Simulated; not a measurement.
The radon ion Rn44+, configuration [Kr] 4d6.

Calculated with a radial shooting solver on a logarithmic mesh with Libxc functionals: Dirac Kohn-Sham, PBE, spin-unpolarised, spherical densities, finite nucleus; open shells fill j = l - 1/2 first; Fermi nuclear charge, rms radius 5.6915 fm.

Energy parts (hartree):
part                       energy
total                 -22345.5809
kinetic                26705.4892
electron-nucleus      -53656.9115
Hartree                 4945.9081
exchange-correlation    -340.0667

Orbitals (lengths in bohr, moments of r in powers of bohr; r(90%) holds 90 % of the orbital's charge):
orbital  occ.  eigenvalue (hartree)  <1/r>      <r^2>  r(90%)      <r>
1s1/2       2             -3690.081  109.2  0.0003155  0.0277  0.01505
2s1/2       2             -733.3021  27.24   0.004696  0.0984  0.06252
2p1/2       2             -708.7609  27.21   0.003277  0.0857  0.05102
2p3/2       4             -607.6747  21.09   0.004449  0.0982  0.06044
3s1/2       2             -235.3250  10.07    0.02986   0.237   0.1612
3p1/2       2             -224.3227  9.974    0.02695   0.229   0.1519
3p3/2       4             -200.9752  8.376    0.03284   0.251   0.1682
3d3/2       4             -183.2796  8.257    0.02478   0.226   0.1456
3d5/2       6             -178.3715  7.915    0.02635   0.232   0.1505
4s1/2       2             -104.4680  4.692     0.1227   0.468   0.3299
4p1/2       2             -99.59844  4.612     0.1206   0.468   0.3260
4p3/2       4             -92.30529  4.069     0.1397   0.502   0.3512
4d3/2       4             -84.60789  3.944     0.1320   0.495   0.3395
4d5/2       2             -83.09695  3.828     0.1373   0.505   0.3465

The highest occupied level is 4d5/2 at -2261.2 eV. The electron density at the nucleus is 3.761e+06 e/bohr^3.

Timing: the run behind this took 0.1 s of wall time on one thread (processor not recorded).
